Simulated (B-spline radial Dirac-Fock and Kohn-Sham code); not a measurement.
# Compton profile of Th¹⁴⁺

System: thorium as Th¹⁴⁺, configuration [Xe] 4f14 5d8.

These are calculated numbers from a radial B-spline solver; the model is the impulse approximation on relativistic Hartree-Fock (Dirac-Fock) wave functions, averaged over the configuration. pz is in atomic units of momentum; subshell profiles are per electron, for a selection of subshells; open shells are spread over both j values by their weights.

```csv
pz,J total,J 2p1/2,J 3p3/2,J 5p3/2,J 5d5/2
1.4,5.030,0.0133,0.0390,0.153,0.141
1.6,4.893,0.0133,0.0389,0.143,0.137
1.8,4.735,0.0133,0.0389,0.131,0.133
2,4.559,0.0133,0.0389,0.117,0.127
2.5,4.071,0.0133,0.0388,0.0809,0.104
3,3.580,0.0133,0.0387,0.0498,0.0768
4,2.825,0.0133,0.0380,0.0182,0.0308
5,2.379,0.0132,0.0369,0.0134,0.0109
7,1.758,0.0132,0.0328,0.00995,0.00658
10,1.050,0.0130,0.0232,0.00205,0.00340
15,0.5182,0.0124,0.00857,0.00122,0.000512
20,0.2961,0.0112,0.00270,0.000456,0.000437
30,0.1186,0.00782,0.00166,8.99e-05,0.000174
40,0.05679,0.00475,0.00121,7.65e-05,4.38e-05
60,0.01859,0.00152,0.000317,2.16e-05,3.15e-06
100,0.004327,0.000196,2.23e-05,1.48e-06,< 1e-6
```

Question: What is the peak value J(0), and which subshell contributes most to it?

Answer: J(0) = 5.431. The 5p3/2 subshell gives the largest part, 13 %.

Mean momentum ⟨p⟩ by subshell (a.u.): 1s1/2 107, 2s1/2 38.0, 2p1/2 49.4, 2p3/2 40.3, 3s1/2 18.9, 3p1/2 22.5, 3p3/2 19.8, 3d3/2 23.8, 3d5/2 22.9, 4s1/2 10.1, 4p1/2 11.3, 4p3/2 10.2, 4d3/2 11.4, 4d5/2 11.1, 4f5/2 12.1, 4f7/2 11.9, 5s1/2 5.02, 5p1/2 5.43, 5p3/2 4.96, 5d3/2 5.17, 5d5/2 5.03.
